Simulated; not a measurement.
The gradient vanishes at this geometry of HfH3 (point group D3h).

```xyz
4

Hf     0.0000     0.0000     0.0000
H      1.8657     0.0000     0.0000
H     -0.9328     1.6158     0.0000
H     -0.9328    -1.6158     0.0000
```
Charge 0, spin multiplicity 2.

Task: Is this stationary point a minimum or a saddle point for PBE/def2-TZVP with def2 ECPs, unrestricted as run? Give the evidence from the Hessian.

Result: First-order saddle, 173i cm⁻¹. Modes (cm⁻¹): 173i, 679, 679, 1630, 1630, 1670. The lowest imaginary mode moves mainly H2, H3, H4. Stepping along it and relaxing lowers the energy by 0.16 kcal/mol: the bonds are kept, in a shape that is pyramidal, angles summing to 352° (that point against this one: another conformation or arrangement), and the point group is then C3v (minimum). At the final point <S²> = 0.75. Spin–orbit coupling is left out, which matters for heavy atoms. The multiplicity was held at 2; other spin states were not compared, and one may lie lower.
